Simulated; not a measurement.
The gradient vanishes at this geometry of [BeH2]+.

```xyz
3

Be     0.0000    -0.0001     0.0000
H      0.6184    -0.8207     1.0686
H     -0.6184     0.8206    -1.0687
```
Charge +1, spin multiplicity 2.

Question: Minimum or saddle, according to PBE/def2-TZVP, unrestricted?

Answer: Saddle of order 2, 154i, 154i cm⁻¹. Vibrational wavenumbers (cm⁻¹): 154i, 154i, 1136, 1574. The lowest imaginary mode moves mainly H2, H3. Stepping along it and relaxing lowers the energy by 0.085 eV: the bonds are kept (that point against this one: Be–H 1.43 against 1.48 Å; the H–Be–H angle closes by 92°), and the point group is then C2v (minimum). At the final point <S²> = 0.75.
